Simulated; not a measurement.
Basis sets compared for ScMe3 (C3H9Sc). Total charge 0; singlet. Geometry PBE0-D4/def2-SVP. The program on 4 threads of Intel Xeon on a shared host; times are rough, and most runs start from earlier orbitals.

```xyz
13

Sc    0.0013    0.0008    0.0018
C     1.1299   -1.6421   -0.8821
H     0.9651   -1.7401   -1.9717
H     0.8590   -2.6144   -0.4263
H     2.2201   -1.5276   -0.7265
C     0.2338    0.4739    2.1178
H    -0.7134    0.3286    2.6731
H     0.5186    1.5321    2.2763
H     0.9993   -0.1479    2.6188
C    -1.3588    1.1724   -1.2357
H    -1.8388    2.0037   -0.6862
H    -2.1730    0.5458   -1.6494
H    -0.8431    1.6148   -2.1100
```

The 6-31G sets use Cartesian d functions.

Binding counts from free atoms (Sc doublet, C triplet, H doublet) in the same basis, without a counterpoise term.

| level | functions | energy (Eh) | HOMO (eV) | LUMO (eV) | binding per atom (eV) | wall time |
| --- | --- | --- | --- | --- | --- | --- |
| HF/STO-3G | 42 | -869.5872 | -8.15 | 4.53 | 3.71 | 0.91 s |
| HF/6-31G | 74 | -878.4870 | -9.81 | 1.05 | 2.71 | 2.5 s |
| PBE-D4/def2-SVP | 118 | -879.8247 | -5.30 | -2.66 | 3.78 | 4.3 s |
| PBE0-D4/def2-SVP | 118 | -879.8841 | -6.68 | -1.73 | 3.72 | 5.5 s |

Estimate the rows for HF/def2-TZVP, PBE-D4/def2-TZVP, PBE0-D4/def2-TZVP.


| level | functions | energy (Eh) | HOMO (eV) | LUMO (eV) | binding per atom (eV) | wall time |
| --- | --- | --- | --- | --- | --- | --- |
| HF/def2-TZVP | 192 | -878.6210 | -9.85 | 0.84 | 2.76 | 4.2 s |
| PBE-D4/def2-TZVP | 192 | -880.0580 | -5.41 | -2.78 | – | 4.4 s |
| PBE0-D4/def2-TZVP | 192 | -880.1115 | -6.72 | -1.79 | 3.70 | 6.5 s |
